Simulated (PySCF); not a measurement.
Computed with B3LYP-D3(BJ)/def2-TZVP // PBE-D3(BJ)/def2-SVP (PySCF). Gas-phase values, no solvent. One relaxed conformer stands for a flexible species; it need not be the lowest. B3LYP has the VWN-RPA correlation part, as in Gaussian. 

Reference species: [Zr(OCH3)4] (neutral, multiplicity 1).

```yaml
coordination_number: 4
HOMO: -7.29 eV
LUMO: -0.12 eV
```

Changed species: [Zr(NH2)2(OCH3)2] (2 of 4 NH2 replaced by OCH3; the reference has 4 of 4 NH2 replaced by OCH3).

Q: Predict the effect on the coordination number, HOMO and LUMO.

A: the coordination number is nearly the same; the HOMO rises by 0.88 eV, to -6.41 eV; the LUMO falls by 0.23 eV, to -0.35 eV.
